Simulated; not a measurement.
Cost and result for the atomization energy of `[F][Ga]([F])[CH2][SeH]` (8 atoms, 7 bonds).

```json
{"atom": "F1", "x (Å)": "1.338", "y (Å)": "1.986", "z (Å)": "-0.049"}
{"atom": "Ga2", "x (Å)": "0.595", "y (Å)": "0.652", "z (Å)": "0.800"}
{"atom": "F3", "x (Å)": "1.417", "y (Å)": "0.267", "z (Å)": "2.288"}
{"atom": "C4", "x (Å)": "-0.880", "y (Å)": "-0.345", "z (Å)": "0.045"}
{"atom": "Se5", "x (Å)": "0.018", "y (Å)": "-1.442", "z (Å)": "-1.324"}
{"atom": "H6", "x (Å)": "-1.287", "y (Å)": "-1.053", "z (Å)": "0.765"}
{"atom": "H7", "x (Å)": "-1.684", "y (Å)": "0.237", "z (Å)": "-0.398"}
{"atom": "H8", "x (Å)": "0.482", "y (Å)": "-0.301", "z (Å)": "-2.127"}
```

Total charge 0; spin multiplicity 1. Correlated methods include outer-core shells of Ga, Se, which these sets cover unevenly. Scalar relativity is left out up to krypton. Geometry: relaxed with PBE0-D4/def2-TZVP. It is one conformer, not always the lowest. Program: an electronic-structure code. All runs use 4 threads of an Arm Neoverse V2 on a shared host. Times are those of one run each, without the atoms' runs, and a repeat can differ threefold. Electronic energies, without spin–orbit coupling; frozen cores. CCSD(T)/CBS adds CCSD(T) − MP2 in def2-TZVPP to the MP2 limit, and its time is that of the two runs behind it. T1 = 0.013. With those shells the extrapolation isn't a true limit. HSE06 is the plane-wave form, built on full-range PBE exchange.

CCSD(T)/CBS is a level of theory with its own doubt, some kJ/mol a heavy atom from the limit and from the frozen cores, so smaller differences don't rank the functionals.

```csv
level,functions,wall time,atomization (kcal/mol),difference from CCSD(T)/CBS,per bond
revPBE-D4/def2-TZVPP,231,2.5 s,632.2,-11.9,-1.7
BHLYP-D4/def2-TZVPP,231,4.6 s,607.9,-36.2,-5.2
HSE06-D4/def2-TZVPP,231,4.9 s,635.9,-8.2,-1.2
CAM-B3LYP-D4/def2-TZVPP,231,5.5 s,637.4,-6.7,-1.0
r2SCAN-D4/def2-TZVPP (with forces),231,7 s,643.4,-0.7,-0.1
B2PLYP/def2-TZVPP,231,7.5 s,630.8,-13.3,-1.9
r2SCANh-D4/def2-TZVPP,231,8 s,636.5,-7.6,-1.1
PBE-QIDH/def2-TZVPP,231,8 s,636.3,-7.8,-1.1
ωB97M-V/def2-TZVPP (with forces),231,16 s,635.5,-8.6,-1.2
CCSD(T)/def2-SVP,121,17 s,602.8,-41.3,-5.9
MP2/def2-QZVPP,439,29 s,658.7,14.6,2.1
CCSD(T)/def2-TZVPP,231,5.2 min,628.5,-15.6,-2.2
CCSD(T)/CBS(def2),–,5.7 min,644.1,0.0,0.0
```

Leaving LDA and LC-ωPBE aside and taking each functional with its dispersion term where it has one, the values, not all of them listed here, spread over 44.8 kcal/mol, from BHLYP-D4 to PBE-D4. LDA lies +97.5 kcal/mol from PBE without D4, its usual overbinding. From r2SCAN to r2SCAN0 (25 % exact exchange), in def2-TZVPP and without D4, the atomization energy moves by −16.6 kcal/mol: exact exchange takes away binding that semilocal exchange gives to molecules. The D4 term adds +7.3 kcal/mol with B3LYP and +3.8 kcal/mol with PBE0; it sums over pairs of atoms, weighted by their polarisabilities, and B3LYP, whose exchange is more repulsive, gets the larger term.

B3LYP here is the variant with VWN-RPA as its local correlation; programs differ in this.

For some Ge, Se and Sn compounds the MP2-based and the directly extrapolated limit differ by 10 to 25 kJ/mol.
